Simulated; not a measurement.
Reactions of `[AlH2][O][GaH2]`.

Computed with an electronic-structure code on PBE0-D4/def2-TZVP structures; ΔE is electronic, products minus reactants. CCSD(T)/CBS adds triple-zeta CCSD(T) − MP2 to the extrapolated MP2 energy (def2 sets, frozen cores). This one scheme is used for every species. Functionals use def2-TZVPP. For Ga outer-core shells are correlated without core-valence functions, which leaves a few kJ/mol of doubt a bond. Scalar relativity is left out up to krypton. One conformer a species, not always the lowest. Close contacts that the SMILES don't draw, and that count in the energies: Cl···Al 2.51 Å in `F[SiH]([AlH2])[AlH][Cl]`; H···Ga 2.00 Å in `CB/N=[CH]\[GaH2]`.

| reaction | CCSD(T)/CBS(def2) (eV) |
| --- | --- |
| `[AlH2][O][GaH2]` + `OBC=S` → `O[BH][GaH2]` + `[AlH2][O]C=S` | 1.55 |
| `[AlH2][O][GaH2]` + `F[SiH2][AlH][Cl]` → `F[SiH]([AlH2])[AlH][Cl]` + `[OH][GaH2]` | ? |
| `[AlH2][O][GaH2]` + `BC` → `[BH2][GaH2]` + `C[O][AlH2]` | 2.11 |
| `[AlH2][O][GaH2]` + `[CH3][AlH][O][SiH3]` → `[CH3][AlH][O][SiH2][GaH2]` + `[OH][AlH2]` | 0.81 |
| `[AlH2][O][GaH2]` + `O[Si](O)(O)O` → `O[Si](O)(O)[O][AlH2]` + `[OH][GaH2]` | -0.10 |
| `[AlH2][O][GaH2]` + `BNC(C)O` → `B[NH][GaH2]` + `CC(O)[O][AlH2]` | ? |
| `[AlH2][O][GaH2]` + `C=NBC` → `CB/N=[CH]\[GaH2]` + `[OH][AlH2]` | 1.42 |
| `[AlH2][O][GaH2]` + `C=C` → `C=[CH][GaH2]` + `[OH][AlH2]` | 0.85 |

Question: Fill in the missing values. (An estimate is asked.)

Answer: Computed: `[AlH2][O][GaH2]` + `F[SiH2][AlH][Cl]` → `F[SiH]([AlH2])[AlH][Cl]` + `[OH][GaH2]`: +1.36 eV; `[AlH2][O][GaH2]` + `BNC(C)O` → `B[NH][GaH2]` + `CC(O)[O][AlH2]`: +0.52 eV.

Largest T1 diagnostic: 0.018, for `[AlH2][O]C=S`.

Wall times of runs on species here (5 to 13 atoms): PBE0-D4/def2-TZVPP single point (22 runs), 0.5 to 7.5 s each on 2 to 4 threads, plus one NVIDIA H100 GPU for one of the runs; PBE0-D4/def2-TZVP vibrational analysis (21 runs), 12 s to 6 min each on 2 to 4 threads, plus one NVIDIA H100 GPU for one of the runs. They ran on various AMD EPYC, Arm Neoverse and Intel Xeon processors (where recorded). Some hosts and some GPUs were shared, so the times are rough. The program was a development build.
